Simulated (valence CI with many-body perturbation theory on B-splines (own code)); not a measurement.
## Db⁷³⁺: electric-dipole lines

Level of theory: relativistic CI+MBPT: four valence electrons over a frozen Dirac-Fock core [Ar] 3d10, a basis of 11 s, 11 p, 9 d, 7 f, 5 g, 2 h, 1 i functions for each j, with the one-electron correlation potential Σ1 (screened to all orders), the two-electron term Σ2, the three-electron term Σ3, Breit, model QED; selected single and double excitations, second order for the rest (own B-spline code, finite nucleus).

No measured spectrum was set against this ion. As an estimate, large intervals hold to a few tenths of a per cent, small ones and those within an open d or f shell to about a per cent.

Lines 151 to 200 of 254 in falling wavelength, among levels below 1967.4 eV, chosen from the strongest by gf and those to the six lowest levels. Wavelengths and rates use the calculated energies. Electric multipoles are in the length gauge, E1 and E2 with the static RPA response of the core. Weak lines are less certain than strong ones. Lines between different terms over intervals too small for the method are left out, as are lines whose strength nearly cancels. The highest levels of a list are the least certain.

Levels are named by their leading jj configuration (3d3/2^4 stands for four electrons in 3d with j = 3/2), which in mixed levels can hold well under half, so a name can repeat and another be missing. Letters in brackets count levels of one name in rising energy.

| λ vac (Å) | Upper | Lower | A (s⁻¹) | S (a.u.) with core polarisation | S without |
| --- | --- | --- | --- | --- | --- |
| 14.51 | (4s 4p1/2 4p3/2 4d3/2) J=2 [d] | (4s^2 4p1/2 4d3/2) J=1 | 1.59e+13 | 1.20e-01 | 1.25e-01 |
| 14.47 | (4s 4p1/2 4p3/2 4d3/2) J=0 [b] | (4s^2 4p1/2 4d3/2) J=1 | 1.09e+13 | 1.62e-02 | 1.70e-02 |
| 14.46 | (4s 4p1/2 4p3/2^2) J=1 [a] | (4s^2 4p1/2 4p3/2) J=2 | 4.72e+11 | 2.11e-03 | 2.21e-03 |
| 14.46 | (4s 4p1/2 4p3/2^2) J=2 [b] | (4s^2 4p1/2 4p3/2) J=2 | 1.47e+13 | 1.10e-01 | 1.15e-01 |
| 14.45 | (4s 4p1/2^2 4p3/2) J=1 | (4s^2 4p1/2^2) J=0 | 8.67e+12 | 3.88e-02 | 4.05e-02 |
| 14.45 | (4s 4p1/2 4p3/2 4d3/2) J=3 [b] | (4s^2 4p1/2 4d3/2) J=2 | 6.69e+12 | 6.98e-02 | 7.29e-02 |
| 14.44 | (4p1/2^2 4p3/2 4d3/2) J=0 | (4s 4p1/2^2 4d3/2) J=1 | 6.41e+12 | 9.51e-03 | 9.93e-03 |
| 14.43 | (4s 4p1/2 4p3/2 4d3/2) J=1 [b] | (4s^2 4p1/2 4d3/2) J=2 | 7.21e+12 | 3.21e-02 | 3.35e-02 |
| 14.39 | (4s 4p1/2 4p3/2^2) J=1 [b] | (4s^2 4p1/2 4p3/2) J=2 | 1.39e+13 | 6.13e-02 | 6.41e-02 |
| 14.39 | (4s 4p1/2 4p3/2 4d3/2) J=2 [c] | (4s^2 4p1/2 4d3/2) J=2 | 1.32e+12 | 9.72e-03 | 1.02e-02 |
| 14.38 | (4s 4p1/2 4p3/2 4d5/2) J=1 [c] | (4s^2 4p1/2 4d5/2) J=2 | 4.82e+12 | 2.12e-02 | 2.22e-02 |
| 14.38 | (4s 4p1/2 4p3/2 4d5/2) J=2 [c] | (4s^2 4p1/2 4d5/2) J=3 | 8.95e+12 | 6.57e-02 | 6.87e-02 |
| 14.37 | (4s 4p1/2 4p3/2 4d3/2) J=1 [c] | (4s^2 4p1/2 4d3/2) J=2 | 9.29e+12 | 4.08e-02 | 4.26e-02 |
| 14.36 | (4s 4p1/2 4p3/2 4d3/2) J=3 [c] | (4s^2 4p1/2 4d3/2) J=2 | 9.76e+12 | 9.98e-02 | 1.04e-01 |
| 14.36 | (4p1/2^2 4p3/2^2) J=2 | (4s 4p1/2^2 4p3/2) J=2 | 5.41e+12 | 3.95e-02 | 4.13e-02 |
| 14.35 | (4s 4p1/2 4p3/2 4d5/2) J=3 [d] | (4s^2 4p1/2 4d5/2) J=3 | 9.62e+12 | 9.83e-02 | 1.03e-01 |
| 14.35 | (4s 4p1/2 4p3/2^2) J=1 [a] | (4s^2 4p1/2 4p3/2) J=1 | 1.12e+13 | 4.90e-02 | 5.12e-02 |
| 14.35 | (4s 4p1/2 4p3/2^2) J=2 [b] | (4s^2 4p1/2 4p3/2) J=1 | 1.52e+11 | 1.11e-03 | 1.15e-03 |
| 14.34 | (4s 4p1/2 4p3/2 4d5/2) J=2 [c] | (4s^2 4p1/2 4d5/2) J=2 | 1.20e+12 | 8.77e-03 | 9.16e-03 |
| 14.30 | (4s 4p1/2 4p3/2 4d5/2) J=2 [d] | (4s^2 4p1/2 4d5/2) J=3 | 4.06e+12 | 2.93e-02 | 3.07e-02 |
| 14.29 | (4s 4p1/2 4p3/2^2) J=1 [b] | (4s^2 4p1/2 4p3/2) J=1 | 5.63e+12 | 2.43e-02 | 2.54e-02 |
| 14.27 | (4s 4p1/2 4p3/2 4d5/2) J=2 [d] | (4s^2 4p1/2 4d5/2) J=2 | 7.96e+12 | 5.71e-02 | 5.97e-02 |
| 14.14 | (4s 4p1/2^2 4f5/2) J=2 | (4s^2 4p1/2 4p3/2) J=2 | 6.01e+11 | 4.20e-03 | 4.38e-03 |
| 14.14 | (4s 4p1/2 4p3/2 4d3/2) J=1 [a] | (4s 4p1/2^2 4p3/2) J=1 | 2.48e+07 | 1.04e-07 | 1.06e-07 |
| 14.13 | (4s 4p1/2 4p3/2 4d3/2) J=0 [a] | (4s 4p1/2^2 4p3/2) J=1 | 1.69e+12 | 2.36e-03 | 2.46e-03 |
| 14.12 | (4s 4p1/2 4p3/2 4d3/2) J=2 [a] | (4s 4p1/2^2 4p3/2) J=1 | 7.98e+11 | 5.54e-03 | 5.79e-03 |
| 14.10 | (4s 4p1/2^2 4f5/2) J=3 | (4s^2 4p1/2 4p3/2) J=2 | 4.62e+10 | 4.48e-04 | 4.68e-04 |
| 14.04 | (4s 4p1/2^2 4f5/2) J=2 | (4s^2 4p1/2 4p3/2) J=1 | 8.00e+09 | 5.46e-05 | 5.67e-05 |
| 14.02 | (4s 4p1/2 4p3/2 4d3/2) J=1 [d] | (4s^2 4p1/2 4d3/2) J=2 | 2.37e+11 | 9.66e-04 | 1.01e-03 |
| 13.98 | (4s 4p1/2 4p3/2 4d3/2) J=2 [d] | (4s^2 4p1/2 4d3/2) J=2 | 2.34e+12 | 1.58e-02 | 1.65e-02 |
| 13.78 | (4s 4p1/2 4p3/2 4d3/2) J=1 [a] | (4s 4p1/2^2 4p3/2) J=2 | 2.00e+11 | 7.75e-04 | 8.12e-04 |
| 13.76 | (4s 4p1/2 4p3/2 4d3/2) J=2 [a] | (4s 4p1/2^2 4p3/2) J=2 | 1.49e+12 | 9.61e-03 | 1.00e-02 |
| 13.69 | (4s 4p1/2 4p3/2 4d3/2) J=3 [a] | (4s 4p1/2^2 4p3/2) J=2 | 3.15e+11 | 2.79e-03 | 2.92e-03 |
| 13.65 | (4s 4p1/2 4p3/2 4d3/2) J=2 [b] | (4s 4p1/2^2 4p3/2) J=1 | 2.47e+11 | 1.55e-03 | 1.62e-03 |
| 13.55 | (4s 4p1/2 4p3/2 4d3/2) J=1 [b] | (4s 4p1/2^2 4p3/2) J=1 | 6.78e+11 | 2.50e-03 | 2.62e-03 |
| 13.52 | (4s 4p1/2 4p3/2 4d3/2) J=2 [c] | (4s 4p1/2^2 4p3/2) J=1 | 8.75e+10 | 5.33e-04 | 5.56e-04 |
| 13.50 | (4s 4p1/2 4p3/2 4d3/2) J=1 [c] | (4s 4p1/2^2 4p3/2) J=1 | 8.97e+09 | 3.27e-05 | 3.42e-05 |
| 13.42 | (4s^2 4d3/2^2) J=2 | (4s^2 4p1/2 4d3/2) J=1 | 2.39e+13 | 1.43e-01 | 1.49e-01 |
| 13.41 | (4s 4p1/2^2 4f7/2) J=3 | (4s^2 4p1/2 4p3/2) J=2 | 1.34e+10 | 1.12e-04 | 1.17e-04 |
| 13.31 | (4s 4p1/2 4p3/2 4d3/2) J=2 [b] | (4s 4p1/2^2 4p3/2) J=2 | 2.82e+12 | 1.64e-02 | 1.72e-02 |
| 13.27 | (4s^2 4p3/2 4d3/2) J=2 | (4s^2 4p1/2 4p3/2) J=2 | 1.59e+13 | 9.16e-02 | 9.59e-02 |
| 13.25 | (4s^2 4p3/2 4d3/2) J=3 | (4s^2 4p1/2 4p3/2) J=2 | 1.70e+13 | 1.36e-01 | 1.43e-01 |
| 13.24 | (4s 4p1/2 4p3/2 4d3/2) J=3 [b] | (4s 4p1/2^2 4p3/2) J=2 | 1.14e+13 | 9.14e-02 | 9.58e-02 |
| 13.23 | (4s^2 4p3/2 4d3/2) J=1 | (4s^2 4p1/2 4p3/2) J=2 | 2.70e+12 | 9.25e-03 | 9.70e-03 |
| 13.22 | (4s 4p1/2 4p3/2 4d3/2) J=1 [b] | (4s 4p1/2^2 4p3/2) J=2 | 1.07e+13 | 3.66e-02 | 3.84e-02 |
| 13.20 | (4s^2 4d3/2^2) J=0 | (4s^2 4p1/2 4d3/2) J=1 | 4.43e+13 | 5.03e-02 | 5.26e-02 |
| 13.19 | (4s 4p1/2 4p3/2 4d3/2) J=2 [c] | (4s 4p1/2^2 4p3/2) J=2 | 2.20e+13 | 1.24e-01 | 1.30e-01 |
| 13.19 | (4s 4p1/2 4p3/2 4d3/2) J=1 [d] | (4s 4p1/2^2 4p3/2) J=1 | 2.79e+13 | 9.47e-02 | 9.91e-02 |
| 13.18 | (4s^2 4p3/2 4d3/2) J=2 | (4s^2 4p1/2 4p3/2) J=1 | 1.05e+13 | 5.92e-02 | 6.20e-02 |
| 13.17 | (4s 4p1/2 4p3/2 4d3/2) J=1 [c] | (4s 4p1/2^2 4p3/2) J=2 | 9.17e+12 | 3.10e-02 | 3.25e-02 |

Time and hardware: the run behind this needed 3.6 min (wall time) on one thread of Arm Neoverse V1. The host was shared with other jobs, which can slow a run.
